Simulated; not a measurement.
Relaxation path of Al4Si (start arrangement: planar ring, atoms in the order Al-Al-Al-Al-Si). Method: PBE0-D3(BJ)/def2-TZVP, restricted as run.

```xyz
5

Al     2.0090     0.0000     0.0000
Al     0.6208     1.9107     0.0000
Al    -1.6253     1.1809     0.0000
Al    -1.6253    -1.1809     0.0000
Si     0.6208    -1.9107     0.0000
```
Charge 0, spin multiplicity 1.

Energy above the end point at the optimiser's evaluations (trial steps that it rejected included):

```
evaluation  kcal/mol
----------  --------
1              69.48
2              51.17
3              43.43
4              34.84
5              22.47
6               8.82
7               0.52
8               0.17
9               0.00
10              0.00
```

Distances along the way (Å):

| evaluation | Al2–Si5 | Al3–Si5 |
|---|---|---|
| 1 | 3.82 | 3.82 |
| 2 | 3.78 | 3.78 |
| 4 | 3.38 | 3.38 |
| 6 | 2.89 | 2.89 |
| 8 | 2.53 | 2.53 |
| 10 | 2.56 | 2.56 |

Outcome: the atoms rearrange to a network that is planar, 7 bonds (2 Al with 2 neighbours, 2 Al with 3 neighbours, 1 Si with 4 neighbours), SMILES [Al]1[Al]2[Al]3[Al][Si]123; not proven a minimum (small imaginary modes left: 28i cm⁻¹) (C2v). The multiplicity was held at 1; other spin states were not compared, and one may lie lower.
